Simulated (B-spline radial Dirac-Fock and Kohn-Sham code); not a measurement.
**Ra⁴²⁺: scattering cross sections and density moments**

System: the Ra⁴²⁺ ion in the configuration [Kr] 4d10.

Level of theory: relativistic Hartree-Fock (Dirac-Fock) wave functions, averaged over the configuration; a radial B-spline solver.

* Sum of ⟨r⟩: 9.276 bohr
* Sum of ⟨r²⟩: 2.850 bohr²
* Sum of ⟨1/r⟩: 659.85 per bohr
* Langevin diamagnetic susceptibility: -2.26 × 10⁻⁶ cm³/mol
* Lamb shielding (α²/3)Σ⟨1/r⟩: 11710 ppm

Coherent scattering is the Thomson cross section weighted by f₀², without anomalous dispersion; incoherent scattering is Klein-Nishina weighted by S. The Lamb formula is the non-relativistic shielding expression. Electron correlation is left out. A dash stands where the photon energy is too low for the impulse approximation behind that column.

| hν (keV) | coherent (b) | incoherent (b) | incoherent per electron (b) |
| --- | --- | --- | --- |
| 1 | 1403 | – | – |
| 5 | 1310 | – | – |
| 8.0478 | 1178 | – | – |
| 17.4793 | 734.3 | 5.879 | 0.128 |
| 20 | 645.1 | 6.827 | 0.148 |
| 30 | 415.5 | 9.976 | 0.217 |
| 200 | 22.87 | 16.10 | 0.350 |
| 500 | 4.304 | 12.65 | 0.275 |

Incoherent scattering overtakes coherent scattering between 200 and 500 keV.

Values without a named source are computed, but for edge energies of neutral atoms, which are taken from tables.
